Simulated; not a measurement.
Values are calculated unless marked as measured or tabulated.
Q: These are the eigenvalues of the occupied orbitals of an atom or ion with whole-number occupations (eV). Code: a radial shooting solver on a logarithmic mesh with Libxc functionals. Model: scalar-relativistic Kohn-Sham, HCTH/407, spin-unpolarised, spherical densities, point nucleus.

orbital  eigenvalue
1s        -132351.2
2s        -25287.66
2p        -20570.83
3s        -6505.519
3p        -5213.550
3d        -4191.421
4s        -1719.181
4p        -1298.224
4d        -909.0512
4f        -507.6348
5s        -401.0803
5p        -267.5244
5d        -136.4511
6s         -69.0545
6p         -38.0878
5f         -18.1830

Which element is it, and in what charge state? The configuration may be excited.

A: Z = 97, berkelium, charge +2: Bk2+ in [Rn] 5f9. The list shows which subshells hold electrons but not how many an open one holds; the 1s level, -4863.8 hartree, gives Z - s = 98.6 by -(Z - s)^2/2, which with screening and relativity narrows Z to a few neighbours, and the depths of the outer levels then fix element, charge and occupations together.

Run time: the calculation behind this took 0.27 s (wall time) on one thread (processor not recorded).
